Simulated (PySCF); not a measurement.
Nd(OCH3)2 at several levels of theory

Computed with PySCF 2.14.0 (density fitting, no spin-orbit coupling) at the geometry relaxed with PBE0:

```xyz
11
Nd(OCH3)2 (singlet in the valence; each metal's 4f electrons, 4 of them, lie in its core potential, out of spins and levels)
Nd    0.0000    0.0000   -0.7657
O     1.9433    0.0000    0.2812
C     3.0052    0.0000    1.1500
H     3.9889    0.0000    0.6292
H     3.0183    0.8873    1.8215
H     3.0183   -0.8873    1.8215
O    -1.9433    0.0000    0.2812
C    -3.0052    0.0000    1.1500
H    -3.9889    0.0000    0.6292
H    -3.0183   -0.8873    1.8215
H    -3.0183    0.8873    1.8215
```

| level | basis | state | HOMO (eV) | gap (eV) | charge on Nd1 (e) | population of f-type functions on Nd1 (polarisation alone where 4f lies in the core) | dipole about the centre of mass (D) | largest force component (eV/Å) |
| --- | --- | --- | --- | --- | --- | --- | --- | --- |
| PBE0 | Nd lcecp-0-SVP with ECP50, O def2-SVP, C def2-SVP, H def2-SVP | singlet | – | – | 0.97 | 0.04 | 4.88 | 0.01 |
| HF | the same | singlet | – | – | 1.28 | 0.04 | 5.60 | 0.81 |
| PBE0 | Nd lcecp-0-TZVP with ECP50, O def2-TZVP, C def2-TZVP, H def2-TZVP | singlet | – | – | 1.20 | 0.06 | 5.21 | 0.46 |

In the lcecp rows the 4f levels are missing from HOMO and gap, and the state counts the valence alone.

Charges are Mulliken's, which hang on the basis. The relaxation used the grid (50, 194), these runs (75, 302) or, all-electron (x2c bases, spin-free X2C Hamiltonian), (99, 590).

Task: What does PBE with Nd lcecp-0-SVP with ECP50, O def2-SVP, C def2-SVP, H def2-SVP give here?

Result: state singlet, charge on Nd1 (e) 0.82, population of f-type functions on Nd1 (polarisation alone where 4f lies in the core) 0.04, dipole about the centre of mass (D) 4.53, largest force component (eV/Å) 0.32. Time: 13 s on 2 threads of Intel(R) Xeon(R) Platinum 8488C (Sapphire Rapids), with other jobs on the host, from an already converged density.

A frequency check found unstable modes (2, the lowest at -37 cm⁻¹), so the relaxed geometry is a saddle point, or these are noise. An lcecp potential fixes the number of 4f electrons, so in runs with it no electron can move into or out of that shell; real Nd(II) is rare or takes another configuration.
